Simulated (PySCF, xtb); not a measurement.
Si(CCH)(F)2(H) (C2H2F2Si), SMILES C(#C)[SiH](F)F. Atoms are numbered in the order given.

```xyz
7

Si    -0.4468    -0.3637     0.0000
F     -1.1127     0.3321     1.3090
F     -1.1127     0.3321    -1.3090
C      1.3450    -0.0373     0.0000
C      2.5598     0.1410     0.0000
H     -0.7761    -1.8132     0.0000
H      3.6306     0.3042     0.0000
```
Charge 0, spin multiplicity 1.

Geometry: PBE-D3(BJ)/def2-SVP.

Computed with IEF-PCM-ωB97X/def2-SVP in PySCF.

The values are the electrostatic part of the solvation free energy, E(continuum) − E(gas) at the gas-phase geometry, in a cavity of scaled van der Waals radii (PySCF's table); cavitation and dispersion terms are not included. In vacuum the orbital gap is 12.80 eV. The dipole moment in vacuum is 2.46 D.

Estimate the values in water (ε = 78.36), chloroform (ε = 4.71), cyclohexanone (ε = 15.62). (An estimate is asked for; the answer gives what the named calculation found.)


```tsv
solvent	ε	ΔG(elec) (kcal/mol)	dipole (D)	gap (eV)
water	78.36	-4.0	2.97	12.81
chloroform	4.71	-2.8	2.82	12.81
cyclohexanone	15.62	-3.7	2.93	12.81
```

For comparison, GFN2-xTB/ALPB(water) (xtb, at the GFN2-xTB geometry, all terms of that model) gives -0.5 kcal/mol.
